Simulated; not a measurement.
Reactions of C2H6F3HfN (`C[N](C)[Hf]([F])([F])[F]`).

Program: an electronic-structure code. Geometries: PBE0-D4/def2-TZVP. ΔE: electronic, gas phase. CCSD(T)/CBS adds triple-zeta CCSD(T) − MP2 to the extrapolated MP2 energy (def2 sets, frozen cores). This one scheme is used for every species. Functionals use def2-TZVPP. def2 core potentials past Kr. For Br, Hf, Se outer-core shells are correlated without core-valence functions, which leaves a few kJ/mol of doubt a bond. Scalar relativity is left out up to krypton. Each species was taken in one conformer, which may not be the lowest. Close contacts that the SMILES don't draw, and that count in the energies: H···Hf 2.70 Å in `C[S][Hf]([F])([F])[F]`.

```json
{"reaction": "`C[N](C)[Hf]([F])([F])[F]` + `N=C(F)Cl` → `C/N=C(/F)Cl` + `C[NH][Hf]([F])([F])[F]`", "CCSD(T)/CBS(def2) (kJ/mol)": "-4"}
{"reaction": "`C[N](C)[Hf]([F])([F])[F]` + CH₃NH₂ → `C[NH][Hf]([F])([F])[F]` + dimethylamine", "CCSD(T)/CBS(def2) (kJ/mol)": "3"}
{"reaction": "`C[N](C)[Hf]([F])([F])[F]` + `CC[SiH2]O` → `CCC[SiH2]O` + `C[NH][Hf]([F])([F])[F]`", "CCSD(T)/CBS(def2) (kJ/mol)": "-23"}
{"reaction": "`C[N](C)[Hf]([F])([F])[F]` + `CCCC(=O)O` → `CCCCC(=O)O` + `C[NH][Hf]([F])([F])[F]`", "CCSD(T)/CBS(def2) (kJ/mol)": "-28"}
{"reaction": "`C[N](C)[Hf]([F])([F])[F]` + H₂S → `[F][Hf]([F])([F])[SH]` + dimethylamine", "CCSD(T)/CBS(def2) (kJ/mol)": "?"}
{"reaction": "`C[N](C)[Hf]([F])([F])[F]` + `Br[Si]Br` → `[F][Hf]([F])([F])[Br]` + `CN(C)[Si]Br`", "CCSD(T)/CBS(def2) (kJ/mol)": "-88"}
{"reaction": "`C[N](C)[Hf]([F])([F])[F]` + `N[SiH](F)[SeH]` → `[F][Hf]([F])([F])[SeH]` + `CN(C)[SiH](N)F`", "CCSD(T)/CBS(def2) (kJ/mol)": "?"}
{"reaction": "`C[N](C)[Hf]([F])([F])[F]` + orthosilicic acid → `CO[Si](O)(O)O` + `C[NH][Hf]([F])([F])[F]`", "CCSD(T)/CBS(def2) (kJ/mol)": "?"}
{"reaction": "`C[N](C)[Hf]([F])([F])[F]` + `CS[Si]N` → `C[S][Hf]([F])([F])[F]` + `CN(C)[Si]N`", "CCSD(T)/CBS(def2) (kJ/mol)": "-11"}
{"reaction": "`C[N](C)[Hf]([F])([F])[F]` + `[SiH3]BCl` → `[F][Hf]([F])([F])[Cl]` + `CN(C)B[SiH3]`", "CCSD(T)/CBS(def2) (kJ/mol)": "-157"}
```

**Question.** Fill in the missing values. (Best estimate.)

**Answer.** The calculation gave: `C[N](C)[Hf]([F])([F])[F]` + H₂S → `[F][Hf]([F])([F])[SH]` + dimethylamine: -17.8 kJ/mol; `C[N](C)[Hf]([F])([F])[F]` + `N[SiH](F)[SeH]` → `[F][Hf]([F])([F])[SeH]` + `CN(C)[SiH](N)F`: -38.4 kJ/mol; `C[N](C)[Hf]([F])([F])[F]` + orthosilicic acid → `CO[Si](O)(O)O` + `C[NH][Hf]([F])([F])[F]`: +41.0 kJ/mol.

Largest T1 diagnostic: 0.016, for `[F][Hf]([F])([F])[SH]`.

Wall times of runs on species here (3 to 17 atoms): PBE0-D4/def2-TZVPP single point (26 runs), 0.25 to 8 s each on 2 to 4 threads, plus one NVIDIA H100 GPU for 4 of the runs; PBE0-D4/def2-TZVP relaxation (26 runs), 0.6 to 92 s each on 2 to 4 threads, plus one NVIDIA H100 GPU for 6 of the runs; CCSD(T)/def2-TZVPP single point (26 runs), 0.3 s to 10 min each on 2 to 4 threads, plus one NVIDIA H100 GPU for 8 of the runs; PBE0-D4/def2-TZVP vibrational analysis (19 runs), 2.9 s to 4.1 min each on 2 to 4 threads, plus one NVIDIA H100 GPU for one of the runs. They ran on various AMD EPYC, Arm Neoverse and Intel Xeon processors (where recorded). Some hosts and some GPUs were shared, so the times are rough. The program was a development build.
